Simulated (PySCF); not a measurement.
The aim was a calculation of FIn, triplet, at a GFN2-xTB geometry (such geometries of metal compounds can be far from the true shape) (the spin is typed, not shown lowest) (all electrons, no relativity) with TPSS/3-21G (PySCF).

Here is a job for PySCF.
```python
from pyscf import gto, scf, dft

mol = gto.M(
    atom='''
In   -0.00000000   -0.00000000
F     0.00000000    0.00000000    1.87781337
''',
    basis='3-21g',
    charge=0,
    spin=2,
    verbose=4,
)

mf = dft.UKS(mol)
mf.xc = 'tpss'
mf.kernel()
mf.analyze()
```

Output, abridged:

```
Traceback (most recent call last):
  File "input.py", line 3, in <module>
  File "site-packages/pyscf/gto/mole.py", line 119, in M
  File "site-packages/pyscf/gto/mole.py", line 2558, in build
  File "site-packages/pyscf/gto/mole.py", line 392, in format_atom
  File "site-packages/pyscf/gto/mole.py", line 4028, in from_zmatrix
ValueError: Zmatrix format error at L1 F     0.00000000    0.00000000    1.87781337
```

Problem. Why isn't this the intended calculation, and what should change?

Solution. The z coordinate of atom 1 was lost. The program stops before any SCF cycle: `ValueError: Zmatrix format error at L1 F     0.00000000    0.00000000    1.87781337`. Mend: give three coordinates.
```diff
     atom='''
-In   -0.00000000   -0.00000000
-F     0.00000000    0.00000000    1.87781337
+In   -0.000000   -0.000000   -0.344905
+F     0.000000    0.000000    1.877813
 ''',
```
The mended run converges to -5816.11724 Eh.
